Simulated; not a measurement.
Complexes of Fe with 6 d electrons: gap (eV) at several levels, gas phase, relaxed structures. Core potentials for I in the def2 sets, no spin–orbit coupling. HOMO and LUMO are taken over both spins. Singlets are spin-restricted. Names give formal oxidation states. A dash marks a value that wasn't run or was left out as unsound. The structures are stationary points that may keep the symmetry of their start. Remarks come from the PBE and PBE0 runs and from stability tests at other levels; not every state was tested.

| species | state | geometry | PBE-D4/def2-SVP | PBE-D4/def2-TZVP | r2SCAN-D4/def2-TZVP | B3LYP-D4/6-31G | PBE0-D4/def2-SVP | PBE0-D4/def2-TZVP | remarks |
| --- | --- | --- | --- | --- | --- | --- | --- | --- | --- |
| FeCpCl(CO)(phosphinine) (C11H10ClFeOP) | singlet | PBE-D4/def2-SVP | 2.04 | 2.09 | 2.54 | 4.06 | 4.50 | 4.63 | restricted SCF unstable in HF |
| FeI2 | quintet | PBE0-D4/def2-TZVP | 0.23 | 0.37 | 1.17 | – | 3.89 | 3.98 | – |
| [FeCp(C6H5CCH)]+ (C13H11Fe⁺) | singlet | r2SCAN-D4/def2-SVP | 2.92 | 2.94 | 3.39 | 5.26 | 5.76 | 5.75 | restricted SCF unstable in HF |
| cis-Fe(H2O)2(hfac)2 (C10H6F12FeO6) | quintet | PBE-D4/def2-SVP | 0.90 | 0.94 | 1.29 | 2.55 | 3.46 | 3.46 | – |

Timing: 53 timed runs behind this (inputs of 3 to 35 atoms) took 6 s to 3 min of wall time each (median 15 s), on 2 to 6 threads of various AMD EPYC and Intel Xeon processors, plus one NVIDIA H100 GPU for 34 of the runs. The hosts and some GPUs were shared, so the times are rough. The program was a development build.
